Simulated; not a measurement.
Program: an electronic-structure code. Geometries: PBE0-D4/def2-TZVP. ΔE: electronic, gas phase. CCSD(T)/CBS adds triple-zeta CCSD(T) − MP2 to the extrapolated MP2 energy (def2 sets, frozen cores). This one scheme is used for every species. Functionals use def2-TZVPP. B3LYP here is the variant with VWN-RPA as its local correlation; programs differ in this. Each species was taken in one conformer, which may not be the lowest.

Consider the formal exchange of groups at the Si–Si bond: `C[SiH](F)[SiH2]S` + `C1=CC1` → `S[SiH2]C1=CC1` + `C[SiH2]F`.

Is it downhill or uphill in electronic energy at CCSD(T)/CBS, and by how much? (Estimate.)

The program gave: Downhill: ΔE = -9.4 kcal/mol.

What do these levels give: PBE-D4, B3LYP-D4, r2SCAN, PBE0, B3LYP, HF/def2-TZVPP, MP2/def2-TZVPP, CCSD(T)/def2-TZVPP, HF/def2-QZVPP, MP2/def2-QZVPP, MP2/CBS(def2), CCSD/CBS(def2)? (Best estimate.)

The calculation gave: PBE-D4 -6.0, B3LYP-D4 -8.7, r2SCAN -8.7, PBE0 -7.2, B3LYP -9.4, HF/def2-TZVPP -11.8, MP2/def2-TZVPP -11.9, CCSD(T)/def2-TZVPP -9.7, HF/def2-QZVPP -12.0, MP2/def2-QZVPP -11.8, MP2/CBS(def2) -11.6, CCSD/CBS(def2) -9.4 kcal/mol.

Largest T1 diagnostic among the species: 0.012.

From PBE to PBE0 (25 % exact exchange), in def2-TZVPP and without D4, ΔE moves by −0.8 kcal/mol.

Wall-clock times of runs on species here (7 to 12 atoms): PBE-D4/def2-TZVPP single point (4 runs), 0.35 to 3.2 s each; PBE0-D4/def2-TZVP vibrational analysis (2 runs), 9.5 to 59 s each. They ran on 2 to 4 threads of various AMD EPYC and Intel Xeon processors. The hosts were shared, and the program was a development build.
